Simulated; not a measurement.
Problem. These are the eigenvalues of the occupied orbitals of an atom or ion with whole-number occupations (hartree). Calculated with a radial shooting solver on a logarithmic mesh with Libxc functionals: non-relativistic Kohn-Sham, LDA (Slater exchange, Perdew-Wang correlation), spin-unpolarised, spherical densities, point nucleus.

orbital  eigenvalue
1s        -3606.778
2s        -624.3135
2p        -603.9135
3s        -156.9096
3p        -146.9285
3d        -128.2240
4s        -39.50718
4p        -34.92560
4d        -26.37577
4f        -14.54838
5s         -8.90529
5p         -7.15157
5d         -4.10142
6s         -1.72568
6p         -1.23559
5f         -0.75596
6d         -0.55059

Which element is it, and in what charge state? The configuration may be excited.

Solution. Z = 91, protactinium, charge +2: Pa2+ in [Rn] 5f2 6d1. The list shows which subshells hold electrons but not how many an open one holds; the 1s level, -3606.8 hartree, gives Z - s = 84.9 by -(Z - s)^2/2, which with screening narrows Z to a few neighbours, and the depths of the outer levels then fix element, charge and occupations together.

Time and hardware: the calculation behind this took 0.15 s of wall time on one thread of Arm Neoverse V2. The host was shared with other jobs.
